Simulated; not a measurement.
The numbers below are computed, except where a source is named.
Species: Bk62+. Configuration: [Ar] 3d10 4s2 4p5 (the NIST ground configuration).

Code: a radial shooting solver on a logarithmic mesh with Libxc functionals. Model: scalar-relativistic Kohn-Sham, LDA (Slater exchange, Perdew-Wang correlation), spin-unpolarised, spherical densities, finite nucleus; Fermi nuclear charge, rms radius 5.82 fm (estimated from 0.836 A^(1/3) + 0.57 fm).

Energy parts (hartree):
total: -28799.5107
kinetic: 35240.1721
electron-nucleus: -68471.3205
Hartree: 4782.8037
exchange-correlation: -351.1660

Orbitals (lengths in bohr, moments of r in powers of bohr; r(max) is where P^2 peaks):
| orbital | occ. | eigenvalue (hartree) | r(max) | <r^2> |
|---|---|---|---|---|
| 1s | 2 | -4987.841 | 0.007367 | 0.0002250 |
| 2s | 2 | -1063.106 | 0.04445 | 0.003327 |
| 2p | 6 | -892.1705 | 0.03855 | 0.003058 |
| 3s | 2 | -369.1168 | 0.1254 | 0.02077 |
| 3p | 6 | -321.7002 | 0.1290 | 0.02247 |
| 3d | 10 | -285.2858 | 0.1052 | 0.01853 |
| 4s | 2 | -177.7769 | 0.2649 | 0.08074 |
| 4p | 5 | -160.1555 | 0.2797 | 0.08986 |

The highest occupied level is 4p at -4358.1 eV. The density falls to 0.001 e/bohr^3 at r = 0.74 bohr. Summed over all electrons, <r^2> = 0.9979 bohr^2, which gives a Langevin (diamagnetic) susceptibility term of -0.79 x 10^-6 cm^3/mol.

The calculation behind this took 0.08 s (wall time) on one thread (processor not recorded).
